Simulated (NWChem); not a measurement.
CC1=C(F)OC1 (C₄H₅FO), optimised at PBE0/def2-SVP with NWChem:

* **highest occupied level (eV)**: -6.30
* **orbital gap (eV)**: 7.58
* **dipole (D)**: 2.24
* **highest harmonic frequency (cm⁻¹)**: 3166
* **zero-point energy (kcal/mol)**: 52.8

All stand in one matching conformer (torsions within 35°), which need not be the lowest.

Problem. One F atom is replaced by H, giving CC1=COC1 (C₄H₆O), optimised at the same level. How do these values move?

Solution. 
```csv
quantity,new value,change
highest occupied level (eV),-6.13,+0.17
orbital gap (eV),6.99,-0.59
dipole (D),1.66,-0.58
highest harmonic frequency (cm⁻¹),3241,+75
zero-point energy (kcal/mol),57.3,+4.5
```
